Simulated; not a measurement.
All-electron atom: Mt I in [Rn] 5f14 6d8 7s1 (a chosen configuration; the ground configuration is not known). Calculated with a radial shooting solver on a logarithmic mesh with Libxc functionals: scalar-relativistic Kohn-Sham, BLYP, spin-polarised, spherical densities, point nucleus; open shells are filled with parallel spins first (spin-orbit coupling, left out, can overturn this in heavy ions).

Local quantities along the radius. ELF = 1/(1 + alpha^2) is the electron localisation function; alpha = (tau - tau_W)/tau_unif compares the Pauli kinetic energy density with that of the uniform gas (summed over spins); s = |grad rho|/(2 (3 pi^2)^(1/3) rho^(4/3)) is the reduced gradient; r v_xc is r times the local exchange-correlation potential of spin up (hartree bohr); 4 pi r^2 rho is in e/bohr. tau is taken from the large components.

| r (bohr) | ELF | alpha | s | r v_xc | 4 pi r^2 rho |
|---|---|---|---|---|---|
| 0.001382 | 0.999 | 0.02356 | 0.8642 | -0.2458 | 81.16 |
| 0.001903 | 0.999 | 0.03334 | 0.7873 | -0.2870 | 106.0 |
| 0.0026 | 0.997 | 0.05029 | 0.7450 | -0.3326 | 131.7 |
| 0.003552 | 0.993 | 0.08314 | 0.7328 | -0.3812 | 154.5 |
| 0.004892 | 0.976 | 0.1567 | 0.7494 | -0.4294 | 168.5 |
| 0.006683 | 0.903 | 0.3281 | 0.7826 | -0.4688 | 167.6 |
| 0.00913 | 0.654 | 0.7269 | 0.7837 | -0.4970 | 154.0 |
| 0.01247 | 0.367 | 1.312 | 0.6373 | -0.5216 | 142.6 |
| 0.01718 | 0.387 | 1.260 | 0.3675 | -0.5885 | 156.8 |
| 0.02347 | 0.644 | 0.7431 | 0.2869 | -0.7335 | 198.7 |
| 0.03206 | 0.754 | 0.5718 | 0.3818 | -0.8541 | 226.6 |
| 0.0438 | 0.559 | 0.8878 | 0.4803 | -0.8913 | 202.2 |
| 0.06031 | 0.351 | 1.360 | 0.3045 | -0.9189 | 179.7 |
| 0.0824 | 0.615 | 0.7907 | 0.2080 | -1.141 | 216.1 |
| 0.1126 | 0.643 | 0.7449 | 0.3823 | -1.242 | 206.9 |
| 0.1538 | 0.335 | 1.409 | 0.3104 | -1.185 | 152.0 |
| 0.2118 | 0.634 | 0.7605 | 0.1916 | -1.458 | 172.2 |
| 0.2893 | 0.617 | 0.7881 | 0.4590 | -1.458 | 130.9 |
| 0.3953 | 0.296 | 1.542 | 0.3479 | -1.254 | 69.84 |
| 0.5443 | 0.640 | 0.7497 | 0.2629 | -1.493 | 69.35 |
| 0.7436 | 0.524 | 0.9525 | 0.4563 | -1.428 | 46.52 |
| 1.016 | 0.461 | 1.082 | 0.4923 | -1.305 | 25.14 |
| 1.388 | 0.527 | 0.9482 | 0.5882 | -1.229 | 13.66 |
| 1.911 | 0.442 | 1.124 | 0.7460 | -1.111 | 6.345 |
| 2.611 | 0.365 | 1.318 | 0.9979 | -0.9600 | 2.679 |
| 3.567 | 0.213 | 1.920 | 1.646 | -0.7396 | 0.8553 |
| 4.873 | 0.046 | 4.545 | 3.300 | -0.5227 | 0.1671 |
| 6.711 | 0.003 | 19.71 | 8.474 | -0.3130 | 0.01571 |
| 9.169 | 0.000 | 146.9 | 27.47 | -0.1901 | 0.0006871 |

On this mesh the ELF has minima near r = 0.015, 0.060, 0.15, 0.40, 0.87 bohr, which separate the shells, and maxima near 0.032 (0.75), 0.097 (0.70), 0.25 (0.71), 0.54 (0.64), 1.4 (0.53).

Self-consistent cycle (total energy in hartree, residual of the potential): 1: -43701.99953, 2e+01; 2: -43707.12001, 1e+01; 3: -43704.90370, 2e+00; 4: -43703.87031, 2e-01; 5: -43703.90135, 1e-02; 6: -43703.90074, 8e-03; 7: -43703.90328, 4e-03; 8: -43703.90328, 2e-03; 9: -43703.90331, 7e-04; 10: -43703.90331, 1e-04; 11: -43703.90331, 1e-05; 12: -43703.90331, 1e-07; 13: -43703.90331, 3e-08; 14: -43703.90331, 3e-09.

Timing: the calculation behind this needed 0.58 s (wall time) on one thread (processor not recorded).
